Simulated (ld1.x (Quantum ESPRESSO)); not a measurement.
# Ranking TM semilocal potentials for Np

All share these settings but for the change named:

ld1.x (Quantum ESPRESSO) 7.5 input, shortened:

```
&input
   title='Np', zed=93., rel=1, dft='PZ', iswitch=3,
   config='[Rn] 5f4 6d1 7s0 7p0'
 /
 &inputp
   pseudotype=1, tm=.true., lloc=1,
   nlcc=.true.
 /
4
6S  1  0   2.00   0.00  1.55  1.55  0.0
6D  3  2   1.00   0.00  3.40  3.40  0.0
5F  4  3   4.00   0.00  1.00  1.00  0.0
6P  2  1   6.00   0.00  2.15  2.15  0.0
 &test
   configts(1)='5f4 6s2 6p6 6d1 7s0 7p0'
 /
```

Cutoff: the first of the cutoffs (Ry, on a coarse ladder) from which the occupation-weighted sum of valence levels, in a spherical-Bessel basis at the reference potential, stays within 10 and 1 mRy of its value at 400 Ry; the density cutoff is not measured.

The base gives 180 Ry.

Of 10 variants that were run, those that failed, showed a ghost or another fault, or gave nearly equal values are left out.

A variant can come out equal or close to the base.

**Question.** Rank these variants from softest to hardest (loose cutoff).
A. wave 5f (bound): rc 1.00 bohr becomes 5f (bound): rc 1.02 bohr
B. wave 5f (bound): rc 1.00 bohr becomes 5f (bound): rc 1.12 bohr
C. wave 5f (bound): rc 1.00 bohr becomes 5f (bound): rc 1.52 bohr
D. wave 5f (bound): rc 1.00 bohr becomes 5f (bound): rc 0.92 bohr

**Answer.** C (110 Ry), B (140 Ry), A (160 Ry), D (230 Ry).

Time and hardware: 5 timed runs behind this took 2.9 s of wall time each, on one thread (processor not recorded).
